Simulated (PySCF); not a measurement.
Ranking problems on computed properties.

All species are isolated and taken at one optimised geometry, non-relativistic unless stated. Electronic properties by PySCF.

The conformers computed, where there is a choice (atom-mapped SMILES and torsion angles):
- `[CH3:1][CH2:2][O:3][C:4]1=[CH:5][C:6](=[O:7])[Si@H:8]1[CH2:9][CH3:10]`: C1–C2–O3–C4 180°, C2–O3–C4–C5 0°, C6–Si8–C9–C10 150°
- `[CH2:1]=[CH:2][C:3](=[CH2:4])[SiH2:5][S:6][SiH2:7][Cl:8]`: C1–C2–C3–C4 178°, C2–C3–Si5–S6 63°, C3–Si5–S6–Si7 40°, Si5–S6–Si7–Cl8 51°
- `[CH3:1][SiH2:2][CH2:3][C@@H:4]1[CH:5]=[CH:6][Si@H:7]1[F:8]`: C1–Si2–C3–C4 180°, Si2–C3–C4–C5 177°
- `[CH2:1]=[N:2][Si@@H:3]([NH:4][CH3:5])[N:6]([CH3:7])[SiH3:8]`: C1–N2–Si3–N4 168°, N2–Si3–N4–C5 -178°, N2–Si3–N6–C7 -77°
- `[CH3:1][O:2][SiH2:3][CH2:4][C:5](=[C:6]=[O:7])[CH:8]1[CH2:9][CH2:10]1`: C1–O2–Si3–C4 -61°, O2–Si3–C4–C5 -175°, Si3–C4–C5–C6 -113°, C4–C5–C8–C9 -110°
- `[CH3:1][C:2]#[C:3][SiH2:4][Si@H:5]([Cl:6])[S:7][CH3:8]`: C3–Si4–Si5–Cl6 56°, Si4–Si5–S7–C8 64°
- `[CH3:1][C@H:2]([SiH2:3][NH2:4])[SiH2:5][CH2:6][SiH3:7]`: C1–C2–Si3–N4 166°, C1–C2–Si5–C6 -62°, C2–Si5–C6–Si7 178°, H–N4–Si3–C2 -178°, H–N4–Si3–C2 46°
- `[CH3:1][C@@H:2]([SiH3:3])[Si@@H:4]([NH2:5])[CH2:6][SiH3:7]`: C1–C2–Si4–N5 62°, C2–Si4–C6–Si7 -55°, H–N5–Si4–C2 -53°, H–N5–Si4–C2 169°
- `[CH3:1][C:2]#[C:3][Si@H:4]([CH3:5])[S:6][SiH2:7][Cl:8]`: C3–Si4–S6–Si7 -63°, Si4–S6–Si7–Cl8 178°
- `[CH3:1][N:2]([CH3:3])[SiH2:4][C@H:5]([F:6])[CH2:7][C:8]#[N:9]`: C1–N2–Si4–C5 -50°, N2–Si4–C5–F6 73°, Si4–C5–C7–C8 -169°
- `[CH2:1]=[CH:2][C@:3]([CH:4]=[O:5])([CH2:6][SiH3:7])[C:8]([CH3:9])=[O:10]`: C1–C2–C3–C4 -77°, C2–C3–C4–O5 -95°, C2–C3–C6–Si7 74°, C2–C3–C8–C9 70°
- `[F:1][C:2]1=[C:3]([C:4]#[C:5][CH2:6][SH:7])[SiH2:8][CH:9]=[CH:10]1`: H–S7–C6–C5 -59°
- `[CH2:1]=[CH:2][SiH2:3][S:4][Si@H:5]([Cl:6])[CH:7]=[CH2:8]`: C1–C2–Si3–S4 0°, C2–Si3–S4–Si5 -172°, Si3–S4–Si5–Cl6 -52°, S4–Si5–C7–C8 -170°

The conformers of `C[SiH2]C1=CC[SiH2][C@@H]1F` aren't listed.

(1) Rank by HOMO energy, lowest first (PBE0/pcSseg-1 at GFN2-xTB geometries).
A. `C[SiH2]C[C@@H]1C=C[Si@H]1F`
B. `CO[SiH2]CC(=C=O)C1CC1`
C. `CC#C[SiH2][Si@H](Cl)SC`
D. `C=N[Si@@H](NC)N(C)[SiH3]`
E. `C=CC(=C)[SiH2]S[SiH2]Cl`
F. `C[SiH2]C1=CC[SiH2][C@@H]1F`
G. `CCOC1=CC(=O)[Si@H]1CC`

(2) Rank by smallest rotational constant, lowest first (GFN2-xTB).
A. `C=C[C@](C=O)(C[SiH3])C(C)=O`
B. `CC#C[SiH2][Si@H](Cl)SC`
C. `C[C@H]([SiH2]N)[SiH2]C[SiH3]`
D. `C[SiH2]C[C@@H]1C=C[Si@H]1F`
E. `CN(C)[SiH2][C@H](F)CC#N`
F. `CC#C[Si@H](C)S[SiH2]Cl`
G. `C[C@@H]([SiH3])[Si@@H](N)C[SiH3]`

(3) By how much do the two ends of that ranking differ?

(4) Rank by dipole moment, lowest first (PBE0/pcSseg-1 at GFN2-xTB geometries).
A. `C=C[C@](C=O)(C[SiH3])C(C)=O`
B. `C1(=C([SiH2]C=C1)C#CCS)F`
C. `C=C[SiH2]S[Si@H](Cl)C=C`
D. `C1[Si@H]([C@@H](C=1)C[SiH2]C)F`
E. `CCOC1=CC(=O)[Si@H]1CC`
F. `CN(C)[SiH2][C@H](F)CC#N`

(5) By how much do the two ends of that ranking differ?

(6) Rank by HOMO–LUMO gap, lowest first (PBE0/pcSseg-1 at GFN2-xTB geometries).
A. `FC1=C(C#CCS)[SiH2]C=C1`
B. `C([SiH2]C)[C@@H]1C=C[Si@H]1F`
C. `C1C([Si@@H](CC)C=1OCC)=O`
D. `C=N[Si@@H](NC)N(C)[SiH3]`
E. `C=C[C@@](C=O)(C(=O)C)C[SiH3]`
F. `C[SiH2]C1=CC[SiH2][C@@H]1F`

Answers

(1) A (-7.80 eV), F (-7.44 eV), E (-7.20 eV), C (-6.89 eV), D (-6.50 eV), G (-6.20 eV), B (-6.04 eV).

(2) F (0.384 GHz), C (0.492 GHz), B (0.554 GHz), D (0.607 GHz), E (0.666 GHz), G (0.717 GHz), A (0.787 GHz).

(3) By 0.403 GHz, between `C=C[C@](C=O)(C[SiH3])C(C)=O` and `CC#C[Si@H](C)S[SiH2]Cl`.

(4) C (0.93 D), B (2.02 D), D (2.35 D), A (3.43 D), E (4.55 D), F (5.37 D).

(5) By 4.44 D, between `CN(C)[SiH2][C@H](F)CC#N` and `C=C[SiH2]S[Si@H](Cl)C=C`.

(6) A (4.26 eV), C (5.39 eV), D (5.74 eV), E (6.03 eV), F (7.15 eV), B (7.27 eV).

Timing: 14 timed runs behind this (PBE0/pcSseg-1 NMR shielding; inputs of 17 to 22 atoms) took 46 s to 2.1 min of wall time each (median 83 s), on one thread of Arm Neoverse N1 or Arm Neoverse V1. The hosts were shared with other jobs, which can slow a run.
